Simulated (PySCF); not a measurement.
**Computed vibrations of Lu(HCS2)3**

Lu(HCS2)3 (singlet in the valence; each metal's 4f electrons, 14 of them, lie in its core potential, out of spins and levels). PySCF 2.14.0, RKS PBE0, Lu lcecp-1-SVP with ECP60, S def2-SVP, C def2-SVP, H def2-SVP; non-relativistic Hamiltonian with scalar-relativistic core potentials where named; density fitting; no spin-orbit coupling. Central differences of gradients.

```xyz
13

Lu    0.0000    0.0000    0.0000
S     2.2723   -0.6778    1.3508
S     2.2723    0.6778   -1.3508
C     3.0149    0.0000    0.0000
H     4.1171    0.0000    0.0000
S    -0.5492    2.3068    1.3508
S    -1.7231    1.6290   -1.3508
C    -1.5074    2.6110    0.0000
H    -2.0585    3.5656    0.0000
S    -1.7231   -1.6290    1.3508
S    -0.5492   -2.3068   -1.3508
C    -1.5075   -2.6110    0.0000
H    -2.0586   -3.5655    0.0000
```

Run from Python with OMP_NUM_THREADS=4. Where DIIS fails, smearing, a level shift and second-order steps follow.
It took 6.6 min on 4 threads of Arm Neoverse N1, with other jobs on the host.

Problem. What are the harmonic wavenumbers and infrared intensities?

Solution. Modes are labelled in D3; negative numbers are unstable modes, those under 60 cm⁻¹ near the noise; a finer grid moves soft modes by up to 10 cm⁻¹.
| cm⁻¹ | km/mol | symmetry |
| --- | --- | --- |
| 29 | 0.1 | a2 |
| 39 | 0.1 | e |
| 39 | 0.1 | e |
| 43 | 0.0 | e |
| 43 | 0.0 | e |
| 56 | 0.0 | a1 |
| 121 | 1.6 | a2 |
| 152 | 2.8 | e |
| 152 | 2.8 | e |
| 161 | 0.0 | a1 |
| 184 | 42.0 | e |
| 184 | 42.0 | e |
| 203 | 0.1 | a2 |
| 206 | 2.5 | e |
| 206 | 2.5 | e |
| 403 | 13.7 | e |
| 403 | 13.7 | e |
| 411 | 0.0 | a1 |
| 812 | 9.6 | e |
| 812 | 9.6 | e |
| 812 | 0.0 | a1 |
| 856 | 7.4 | a2 |
| 865 | 36.5 | e |
| 865 | 36.5 | e |
| 1016 | 61.1 | e |
| 1016 | 61.1 | e |
| 1021 | 395.8 | a2 |
| 1283 | 9.6 | e |
| 1283 | 9.6 | e |
| 1291 | 43.7 | a2 |
| 3133 | 1.8 | e |
| 3133 | 1.8 | e |
| 3133 | 0.0 | a1 |

Problem. Is this a minimum?

Solution. Yes, within the noise of the softest modes. Ideal gas at 298.15 K and 1 bar: S = 545.8 J/(mol K), Cp = 193.1 J/(mol K), H − H(0 K) = 41.5 kJ/mol (rigid rotor, harmonic modes, spin degeneracy alone, that of the 4f electrons in the core included; the modes under 60 cm⁻¹ make these uncertain).

An lcecp potential fixes the number of 4f electrons, so in runs with it no electron can move into or out of that shell.
